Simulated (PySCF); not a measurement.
Predicted microwave data (PySCF 2.14.0, PBE0-D3(BJ)/def2-SVP geometry optimisation, gas phase) for one isomer of C5H4BrNO:

| Item | Value |
| --- | --- |
| Rotational constants | A = 2019, B = 817.4, C = 581.9 MHz |
| Dipole components | \|μa\| = 4.93 D, \|μb\| = 0.54 D, \|μc\| = 0.01 D |
| Inertial defect | -0.02 u·Å² |
| κ | -0.67 |

Question: Which candidate fits, each taken in the one conformer that was computed?
A. 3-bromopyridine 1-oxide, `c1(Br)ccc[n+]([O-])c1`
B. `[CH2:1]=[CH:2][O:3]/[CH:4]=[C:5](\[Br:6])[C:7]#[N:8]` with C1–C2–O3–C4 179°, C2–O3–C4–C5 180°

Answer: B. It is C=CO/C=C(\Br)C#N, an asymmetric top. The candidates at the same level (rigid rotor, commonest isotopes):

```tsv
SMILES	A (MHz)	B (MHz)	C (MHz)	μa (D)	μb (D)	μc (D)	Δ (u·Å²)	point group	rotor
[O-][n+]1cccc(Br)c1	3504	784.5	641.0	1.10	3.06	0.00	0.00	Cs	asymmetric top
C=CO/C=C(\Br)C#N	2019	817.4	581.9	4.93	0.54	0.01	-0.02	–	asymmetric top
```

`[O-][n+]1cccc(Br)c1` has A 74 % too high. No structure here is proved a minimum.

Run times: of two timed runs behind this (PBE0-D3(BJ)/def2-SVP geometry optimisation; inputs of 12 atoms), the shorter took 53 s of wall time and the longer 1.7 min, on one thread of Arm Neoverse N1 or Arm Neoverse V1. The hosts were shared, so the times are rough.
